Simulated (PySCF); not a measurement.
Geometry (Å), atoms numbered from 1 in this order:
```xyz
14

Cu    0.003   -0.019   -1.474
C     0.004   -0.028    0.434
N     0.400   -1.002    1.282
C     0.256   -0.649    2.605
C    -0.258    0.609    2.600
N    -0.397    0.952    1.273
H     0.767   -1.886    0.953
H     0.522   -1.305    3.429
H    -0.528    1.271    3.417
H    -0.758    1.835    0.937
C    -0.006    0.028   -3.432
F    -1.081   -0.576   -4.014
F     1.071   -0.567   -4.021
F    -0.013    1.294   -3.947
```

- B3LYP/pcSseg-1 (pcSseg-2 on Cu) with gauge-including orbitals
- structure optimised with PBE0-D3(BJ)/def2-SVP
- code: PySCF
- relativity neglected, in vacuum, one conformer, averaged over atoms made equivalent by symmetry, fast rotation or ring inversion

Shifts are taken against calculated references (same method and geometry level): ¹³C (179.24 ppm), ¹H (31.38 ppm) vs TMS; NH3 for ¹⁵N (263.54 ppm); ¹⁹F (171.94 ppm) against CFCl3.

```json
{"atoms": "N3/N6", "nucleus": "¹⁵N", "count": "2", "δ (ppm)": "?"}
{"atoms": "C4/C5", "nucleus": "¹³C", "count": "2", "δ (ppm)": "?"}
{"atoms": "C11", "nucleus": "¹³C", "count": "1", "δ (ppm)": "153.8"}
{"atoms": "F12/F13/F14", "nucleus": "¹⁹F", "count": "3", "δ (ppm)": "-50.4"}
{"atoms": "H7/H10", "nucleus": "¹H", "count": "2", "δ (ppm)": "8.55"}
{"atoms": "H8/H9", "nucleus": "¹H", "count": "2", "δ (ppm)": "6.89"}
{"atoms": "C2", "nucleus": "¹³C", "count": "1", "δ (ppm)": "184.7"}
```

Fill in the missing shifts.

Results:


- C4/C5: 121.1 ppm, carbon bonded to C, N, H
- N3/N6: 205.9 ppm, nitrogen bonded to 2 C, H

Exchangeable OH/NH protons stand at their gas-phase positions; hydrogen bonding in a real sample shifts them, mostly to higher δ. Shifts are as computed, not scaled to solution data. Of 1211 compounds with measured shifts, 218 miss one by over three times the rms of a fit or turn the order of signals round; such compounds aren't used in these exercises. Unscaled 19F shifts against computed CFCl3 carry errors that often reach 10 to 50 ppm. Experimental scales use liquid or dissolved standards, which lie at an offset from isolated NH3 (liquid NH3: subtract about 20 ppm). Unscaled 15N shifts of sp2 nitrogen come out 20 to 40 ppm too high even then.

Run time: the B3LYP/pcSseg-1 Cu:pcSseg-2 NMR shielding run behind this (14 atoms in its input) took 1.8 min of wall time on one thread of Intel Xeon at 2.5 GHz, with a peak memory of 1.3 GiB. The host was shared, so the time is rough.
